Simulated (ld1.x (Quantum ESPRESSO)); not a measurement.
## Ti TM: all-electron and pseudo phase curves

- Element: Ti
- Generator: ld1.x (Quantum ESPRESSO) 7.5
- Type: norm-conserving Troullier–Martins (Kleinman–Bylander form)
- Functional: LDA (PZ)
- Relativity: fully relativistic
- Frozen core: [Ne]
- Valence charge: 12
- Reference configuration: 3s2 3p6 3d2 4s0 4p0 (charge +2)
- Partial waves: 3s (bound): rc 1.30 bohr; 3d (bound): rc 2.30 bohr; 3p (bound): rc 1.30 bohr
- Local potential: the p channel
- Core correction: none

Open shells are filled in proportion to 2j + 1 (rel_dist='average').

The phase is arctan(r·u′/u) with u = r·R(r), unwrapped; energies in Ry, scanned from -8 to 5 Ry. A pole is an energy at which the radial function vanishes at the test radius. The pseudo phase is shifted by a multiple of π to meet the all-electron one at the reference energy, and phase errors are pseudo minus all-electron; the curves can meet again beyond the range given. Levels narrower than the energy grid can be missing from the lists of poles.

```tsv
channel	radius (bohr)	reference energy (Ry)	poles, all-electron	poles, pseudo	unbroken range about the reference energy with phases within 0.05 rad	phase error 1 Ry above the reference energy (rad)
s	2.50	-5.75	-5.71, 1.71	-5.71, 1.46	below -1.5	-0.000
p1/2	2.50	-4.06	-3.97, 2.63	-3.94, 2.58	not even at the reference energy	+0.003
p3/2	2.50	-4.01	-3.92, 2.67	-3.94, 2.58	not even at the reference energy	-0.002
d3/2	2.50	-1.47	-1.16, 4.00	-1.16	below 0.1	+0.015
d5/2	2.50	-1.46	-1.16, 4.01	-1.15	below 0.1	+0.015
```

A Bessel basis up to 400 Ry misses an occupied level by 1.97 Ry, so cutoffs and ghosts were not judged. The potential misses its own reference levels by up to 0.4 eV.

Phases in the d3/2 channel:

| E (Ry) | all-electron | pseudo |
| --- | --- | --- |
| -8.00 | 1.419 | 1.419 |
| -7.76 | 1.416 | 1.416 |
| -7.52 | 1.413 | 1.413 |
| -7.28 | 1.410 | 1.410 |
| -7.04 | 1.407 | 1.407 |
| -6.80 | 1.403 | 1.403 |
| -6.56 | 1.399 | 1.399 |
| -6.32 | 1.395 | 1.396 |
| -6.08 | 1.391 | 1.391 |
| -5.84 | 1.387 | 1.387 |
| -5.60 | 1.382 | 1.382 |
| -5.36 | 1.376 | 1.376 |
| -5.12 | 1.370 | 1.371 |
| -4.88 | 1.364 | 1.364 |
| -4.64 | 1.357 | 1.357 |
| -4.40 | 1.349 | 1.349 |
| -4.16 | 1.339 | 1.340 |
| -3.92 | 1.329 | 1.329 |
| -3.68 | 1.317 | 1.317 |
| -3.44 | 1.302 | 1.303 |
| -3.20 | 1.285 | 1.286 |
| -2.96 | 1.262 | 1.264 |
| -2.72 | 1.233 | 1.235 |
| -2.48 | 1.191 | 1.193 |
| -2.24 | 1.124 | 1.127 |
| -2.00 | 0.991 | 0.995 |
| -1.76 | 0.588 | 0.595 |
| -1.52 | -0.823 | -0.823 |
| -1.28 | -1.461 | -1.459 |
| -1.04 | -1.645 | -1.641 |
| -0.80 | -1.742 | -1.734 |
| -0.56 | -1.814 | -1.802 |
| -0.32 | -1.883 | -1.864 |
| -0.08 | -1.961 | -1.930 |
| 0.16 | -2.060 | -2.009 |
| 0.40 | -2.204 | -2.114 |
| 0.64 | -2.432 | -2.264 |
| 0.88 | -2.814 | -2.497 |
| 1.12 | -3.349 | -2.861 |
| 1.36 | -3.823 | -3.336 |
| 1.60 | -4.120 | -3.762 |
| 1.84 | -4.295 | -4.048 |
| 2.08 | -4.407 | -4.228 |
| 2.32 | -4.484 | -4.345 |
| 2.56 | -4.540 | -4.426 |
| 2.80 | -4.582 | -4.485 |
| 3.04 | -4.617 | -4.530 |
| 3.28 | -4.646 | -4.566 |
| 3.52 | -4.670 | -4.595 |
| 3.76 | -4.692 | -4.620 |
| 4.00 | -4.712 | -4.641 |
| 4.24 | -4.731 | -4.659 |
| 4.48 | -4.749 | -4.675 |
| 4.72 | -4.766 | -4.690 |
| 4.96 | -4.784 | -4.704 |

Time and hardware: the run behind this took 2.3 s (wall time) on one thread (processor not recorded).
